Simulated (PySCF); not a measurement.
Core-level binding energies of ZnCl2(OMe2)2

Species: ZnCl2(OMe2)2, C4H12Cl2O2Zn (singlet state).
Cartesian coordinates in Å at the PBE0-D3(BJ)/def2-SVP level; atoms count from 1:
```
atom  x, y, z in Å
Zn1    1.132    0.401    1.007
Cl2    0.372    0.377    3.058
Cl3    2.963    0.757   -0.135
O4    -0.264    1.622    0.021
C5     0.005    2.205   -1.235
C6    -1.474    2.026    0.624
H7     1.007    1.871   -1.535
H8    -0.003    3.306   -1.159
H9    -0.747    1.889   -1.979
H10   -1.497    3.123    0.741
H11   -2.337    1.709    0.013
H12   -1.509    1.556    1.615
O13    0.491   -1.450    0.245
C14   -0.401   -2.281    0.956
C15    1.095   -2.050   -0.881
H16   -0.729   -1.718    1.840
H17    0.110   -3.203    1.285
H18   -1.265   -2.552    0.325
H19    1.627   -2.971   -0.588
H20    0.335   -2.297   -1.642
H21    1.819   -1.327   -1.278
```

Method used: delta-SCF UKS SCAN, pcX-2 on the ionised atom (unc-x2c-TZVPall on a metal), pcseg-1 elsewhere, spin-free X2C (PySCF). Vertical ΔSCF values, vacuum level as zero.

Q: Give the core binding energies atom by atom.

A: 
```
      atom(s)                  environment     level  binding energy (eV)  2p1/2 (eV)  count
      Cl2/Cl3        chlorine bonded to Zn  Cl 2p3/2               204.18      205.83      2
C5/C6/C14/C15   carbon bonded to O and 3 H      C 1s               292.77           –      4
       O4/O13  oxygen bonded to 2 C and Zn      O 1s               539.77           –      2
          Zn1  zinc bonded to 2 Cl and 2 O  Zn 2p3/2              1026.04     1050.20      1
      Cl2/Cl3        chlorine bonded to Zn     Cl 1s              2826.80           –      2
```

Q: What is the longest wavelength that can ionise C 1s of C5/C6/C14/C15 vertically?

A: λ = hc/E = 12398.42 eV Å / 292.77 eV = 42.349 Å.

One atom of each set of topologically equivalent atoms was ionised and stands for the set; in this conformer not all members are related by symmetry, and their own values weren't computed. The 2p values aren't plain energy differences: one relaxed spin-free 2p hole is combined with a matrix within the shell (ground-state 2p orbital-energy differences and spin–orbit coupling). 2p3/2, the mean of its two sublevels, lies a third of the splitting below the shell's mean and 2p1/2 two thirds above it; the statistical areas are 2:1. 2p1/2 minus 2p3/2 (ligand field included): Zn 24.16 eV, Cl 1.65 eV. Satellites of the metal's 2p lines aren't described. Geometry: PBE0-D3(BJ)/def2-SVP; no solvent, vibrations or thermal averaging. Metal 2p energies of this one-determinant scheme are less reliable than its 1s energies.

The PySCF run behind this (21 atoms in its input) took 2.2 min of wall time on 2 threads of Intel Xeon Platinum 8259CL, with a peak memory of 1.3 GiB. The host was shared with other jobs.
